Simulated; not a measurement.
Reactions of ClFGe₂H₄, SMILES `[F][GeH]([Cl])[GeH3]`.

Isolated molecules relaxed with PBE0-D4/def2-TZVP; ΔE leaves out vibrations. CCSD(T)/CBS is the MP2 limit (def2-TZVPP, def2-QZVPP) plus CCSD(T) − MP2 in def2-TZVPP, frozen cores. This one scheme is used for every species. def2 core potentials past Kr. For Ge, Te outer-core shells are correlated without core-valence functions, which leaves a few kJ/mol of doubt a bond. Scalar relativity is left out up to krypton. One conformer a species, not always the lowest.

```json
{"reaction": "`[F][GeH]([Cl])[GeH3]` + `CN[SiH3]` → `C[N]([SiH3])[GeH3]` + `[F][GeH2][Cl]`", "HF/CBS(def2) (kJ/mol)": "19", "CCSD(T)/CBS(def2) (kJ/mol)": "23"}
{"reaction": "`[F][GeH]([Cl])[GeH3]` + `C=N` → `C=[N][GeH]([F])[Cl]` + GeH₄", "HF/CBS(def2) (kJ/mol)": "5", "CCSD(T)/CBS(def2) (kJ/mol)": "14"}
{"reaction": "`[F][GeH]([Cl])[GeH3]` + CH₃NH₂ → `C[NH][GeH]([F])[Cl]` + GeH₄", "HF/CBS(def2) (kJ/mol)": "-4", "CCSD(T)/CBS(def2) (kJ/mol)": "4"}
{"reaction": "`[F][GeH]([Cl])[GeH3]` + `[CH3][AlH][SH]` → `[CH3][AlH][S][GeH3]` + `[F][GeH2][Cl]`", "HF/CBS(def2) (kJ/mol)": "-24", "CCSD(T)/CBS(def2) (kJ/mol)": "-16"}
{"reaction": "`[F][GeH]([Cl])[GeH3]` + H–F → `[F][GeH]([F])[Cl]` + GeH₄", "HF/CBS(def2) (kJ/mol)": "-64", "CCSD(T)/CBS(def2) (kJ/mol)": "-29"}
{"reaction": "`[F][GeH]([Cl])[GeH3]` + `OC(F)(F)F` → `FC(F)(F)[O][GeH3]` + `[F][GeH2][Cl]`", "HF/CBS(def2) (kJ/mol)": "-22", "CCSD(T)/CBS(def2) (kJ/mol)": "1"}
{"reaction": "`[F][GeH]([Cl])[GeH3]` + H₂ → `[F][GeH2][GeH3]` + HCl", "HF/CBS(def2) (kJ/mol)": "54", "CCSD(T)/CBS(def2) (kJ/mol)": "63"}
{"reaction": "`[F][GeH]([Cl])[GeH3]` + `OC[TeH]` → `[GeH3][O]C[TeH]` + `[F][GeH2][Cl]`", "HF/CBS(def2) (kJ/mol)": "-5", "CCSD(T)/CBS(def2) (kJ/mol)": "15"}
{"reaction": "`[F][GeH]([Cl])[GeH3]` + `C=C[SiH2]S` → `C=C[SiH2][S][GeH3]` + `[F][GeH2][Cl]`", "HF/CBS(def2) (kJ/mol)": "-20", "CCSD(T)/CBS(def2) (kJ/mol)": "-19"}
```

Largest T1 diagnostic: 0.012, for `C=[N][GeH]([F])[Cl]`.

Wall-clock times of runs on species here (2 to 13 atoms): PBE0-D4/def2-TZVPP single point (22 runs), 0.05 to 20 s each on 2 to 4 threads, plus one NVIDIA H100 GPU for one of the runs; PBE0-D4/def2-TZVP vibrational analysis (21 runs), 0.15 s to 9.5 min each on 2 to 4 threads, plus one NVIDIA H100 GPU for 2 of the runs. They ran on various AMD EPYC, Arm Neoverse and Intel Xeon processors (where recorded). Some hosts and some GPUs were shared with other jobs. The program was a development build.
